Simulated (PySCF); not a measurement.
Isomers of C5H7F3O, mass 140.045 u with the commonest isotopes. Theory: B3LYP/def2-SVPD in PySCF (dipole) on a GFN2-xTB geometry, gas phase. One conformer each, none proved a minimum here; rigid rotors.

Problem. Order these by rotational constant A, smallest first.
A. `[CH3:1][C@@H:2]1[C@@H:3]([F:4])[C@H:5]1[O:6][CH:7]([F:8])[F:9]` with C3–C5–O6–C7 -72°, C5–O6–C7–F8 -68°
B. `[CH3:1][C@@H:2]1[C@@H:3]([F:4])[C@@H:5]1[O:6][CH:7]([F:8])[F:9]` with C3–C5–O6–C7 73°, C5–O6–C7–F8 -84°
C. `[CH3:1]/[CH:2]=[CH:3]/[O:4][C:5]([F:6])([F:7])[CH2:8][F:9]` with C2–C3–O4–C5 9°, C3–O4–C5–F6 -170°, O4–C5–C8–F9 -174°
D. `[CH3:1][C@@H:2]1[CH2:3][O:4][C:5]([F:6])([F:7])[C@H:8]1[F:9]` with C1–C2–C3–O4 -154°, C2–C3–O4–C5 30°, C3–O4–C5–F6 104°, O4–C5–C8–F9 -125°
E. `[CH3:1][O:2][C:3]1([C:4]([F:5])([F:6])[F:7])[CH2:8][CH2:9]1` with C1–O2–C3–C4 70°
F. `[F:1][CH:2]([F:3])[C@@H:4]1[CH2:5][O:6][C@@H:7]([F:8])[CH2:9]1` with F1–C2–C4–C5 56°, C2–C4–C5–O6 -138°, C4–C5–O6–C7 -7°, C5–O6–C7–F8 -90°, O6–C7–C9–C4 -36°

Solution. E (2077 MHz), D (2404 MHz), B (2512 MHz), C (2690 MHz), A (2959 MHz), F (3511 MHz).

Problem. Order these by rotational constant B, largest first.
A. `[CH3:1][C@@H:2]1[CH2:3][O:4][C:5]([F:6])([F:7])[C@H:8]1[F:9]` with C1–C2–C3–O4 -154°, C2–C3–O4–C5 30°, C3–O4–C5–F6 104°, O4–C5–C8–F9 -125°
B. `[F:1][CH:2]([F:3])[C@@H:4]1[CH2:5][O:6][C@@H:7]([F:8])[CH2:9]1` with F1–C2–C4–C5 56°, C2–C4–C5–O6 -138°, C4–C5–O6–C7 -7°, C5–O6–C7–F8 -90°, O6–C7–C9–C4 -36°
C. `[CH3:1]/[CH:2]=[CH:3]/[O:4][C:5]([F:6])([F:7])[CH2:8][F:9]` with C2–C3–O4–C5 9°, C3–O4–C5–F6 -170°, O4–C5–C8–F9 -174°
D. `[CH3:1][C@@H:2]1[C@@H:3]([F:4])[C@H:5]1[O:6][CH:7]([F:8])[F:9]` with C3–C5–O6–C7 -72°, C5–O6–C7–F8 -68°
E. `[CH3:1][O:2][C:3]1([C:4]([F:5])([F:6])[F:7])[CH2:8][CH2:9]1` with C1–O2–C3–C4 70°

Solution. E (1673 MHz), A (1447 MHz), C (992.8 MHz), B (951.3 MHz), D (914.4 MHz).

Problem. Order these by radius of gyration √(Σ m r²/M), largest first.
A. `[CH3:1]/[CH:2]=[CH:3]/[O:4][C:5]([F:6])([F:7])[CH2:8][F:9]` with C2–C3–O4–C5 9°, C3–O4–C5–F6 -170°, O4–C5–C8–F9 -174°
B. `[CH3:1][C@@H:2]1[CH2:3][O:4][C:5]([F:6])([F:7])[C@H:8]1[F:9]` with C1–C2–C3–O4 -154°, C2–C3–O4–C5 30°, C3–O4–C5–F6 104°, O4–C5–C8–F9 -125°
C. `[CH3:1][C@@H:2]1[C@@H:3]([F:4])[C@H:5]1[O:6][CH:7]([F:8])[F:9]` with C3–C5–O6–C7 -72°, C5–O6–C7–F8 -68°
D. `[CH3:1][O:2][C:3]1([C:4]([F:5])([F:6])[F:7])[CH2:8][CH2:9]1` with C1–O2–C3–C4 70°
E. `[F:1][CH:2]([F:3])[C@@H:4]1[CH2:5][O:6][C@@H:7]([F:8])[CH2:9]1` with F1–C2–C4–C5 56°, C2–C4–C5–O6 -138°, C4–C5–O6–C7 -7°, C5–O6–C7–F8 -90°, O6–C7–C9–C4 -36°

Solution. C (2.186 Å), A (2.140 Å), E (2.084 Å), B (1.891 Å), D (1.839 Å).

| SMILES | point group | Ia (u·Å²) | Ib (u·Å²) | Ic (u·Å²) | κ | μa (D) | μb (D) | μc (D) |
| --- | --- | --- | --- | --- | --- | --- | --- | --- |
| C[C@@H]1COC(F)(F)[C@H]1F | C1 | 210.20 | 349.32 | 442.53 | -0.52 | 4.20 | 1.18 | 0.45 |
| FC(F)[C@@H]1CO[C@@H](F)C1 | C1 | 143.95 | 531.23 | 541.13 | -0.99 | 0.54 | 1.93 | 0.65 |
| C/C=C/OC(F)(F)CF | C1 | 187.85 | 509.06 | 585.41 | -0.86 | 3.06 | 0.95 | 1.81 |
| C[C@@H]1[C@@H](F)[C@@H]1OC(F)F | C1 | 201.19 | 501.08 | 599.19 | -0.80 | 1.53 | 0.59 | 1.01 |
| COC1(C(F)(F)F)CC1 | C1 | 243.32 | 302.12 | 402.03 | 0.01 | 1.87 | 0.99 | 1.05 |
| C[C@@H]1[C@@H](F)[C@H]1OC(F)F | C1 | 170.79 | 552.68 | 615.26 | -0.91 | 3.51 | 0.45 | 1.19 |

Run times: 6 timed runs behind this (TDDFT B3LYP/def2-SVPD; inputs of 16 atoms) needed 1.7 to 1.9 min of wall time each (median 1.8 min), on one thread of Arm Neoverse N1. The hosts were shared, so the times are rough.
